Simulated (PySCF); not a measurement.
[Lu(NC)2]+ at several levels of theory

Computed with PySCF 2.14.0 (density fitting, no spin-orbit coupling) at the geometry relaxed with PBE0:

```xyz
5
[Lu(NC)2]+ (singlet)
Lu    0.0000    0.0000   -0.5230
N     1.6716    0.0000    0.6210
C     2.6438    0.0000    1.3206
N    -1.6716    0.0000    0.6210
C    -2.6438    0.0000    1.3206
```

```tsv
level	basis	state	HOMO (eV)	gap (eV)	charge on Lu1 (e)	population of f-type functions on Lu1 (core shells left out)	dipole about the centre of mass (D)	largest force component (eV/Å)
PBE0	Lu def2-SVP with ECP28, N def2-SVP, C def2-SVP	singlet	-13.00	4.21	1.76	14.03	7.15	0.00
wB97X	the same	singlet	-15.56	9.05	1.76	14.04	7.46	0.37
revPBE	the same	singlet	-11.43	1.87	1.64	14.03	6.70	1.27
```

Charges are Mulliken's, which hang on the basis. The relaxation used the grid (50, 194), these runs (75, 302) or, all-electron (x2c bases, spin-free X2C Hamiltonian), (99, 590).

Q: What does PBE0 with Lu def2-TZVP with ECP28, N def2-TZVP, C def2-TZVP give here?

A: state singlet, HOMO (eV) -13.12, gap (eV) 4.35, charge on Lu1 (e) 1.88, population of f-type functions on Lu1 (core shells left out) 14.02, dipole about the centre of mass (D) 7.06, largest force component (eV/Å) 0.72. Time: 47 s on 4 threads of Intel(R) Xeon(R) Processor @ 2.50GHz (Skylake/Cascade Lake), on a shared host, from free ions and atoms.

In the first row's basis the gap widens with exact exchange: 1.9 eV for revPBE (none); 4.2 eV for PBE0 (a fixed share); 9.1 eV for wB97X (rising or full at long range).
